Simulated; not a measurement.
Results of a calculation; reference values are marked as such.
Polarisability of the radium ion Ra8+, [Hg], at imaginary frequency. Code: a radial shooting solver on a logarithmic mesh with Libxc functionals. Model: scalar-relativistic Kohn-Sham, LDA (Slater exchange, VWN5 correlation), spin-polarised, spherical densities, finite nucleus; Fermi nuclear charge, rms radius 5.7211 fm. Response by self-consistent Sternheimer equations with the Hartree and adiabatic LDA kernel, the relativistic mass of each level held fixed and spin-orbit coupling left out.

w (hartree)  alpha1(iw) (bohr^3)  alpha2(iw) (bohr^5)
0.00266                    3.126                4.141
0.0143                     3.125                4.140
0.0360                     3.123                4.139
0.0697                     3.116                4.136
0.118                      3.097                4.128
0.186                      3.055                4.109
0.280                      2.972                4.069
0.413                      2.819                3.988
0.605                      2.561                3.830
0.892                      2.184                3.530
1.35                       1.722                3.006
2.12                       1.236                2.232
3.59                      0.7537                1.351
6.94                      0.3309               0.5923
17.5                     0.08604               0.1337

Static values: alpha1 = 3.126 bohr^3 (0.4632 angstrom^3; uncoupled 5.505), alpha2 = 4.141 bohr^5, alpha3 = 14.06 bohr^7. C6 = 12.23, C8 = 96.57, triple-dipole C9 = 25.53 atomic units. One-pole (London) frequency 4 C6 / (3 alpha1^2) = 1.670 hartree, against 4.470 for minus the highest occupied eigenvalue.

The run behind this needed 2.9 s on one thread (processor not recorded).
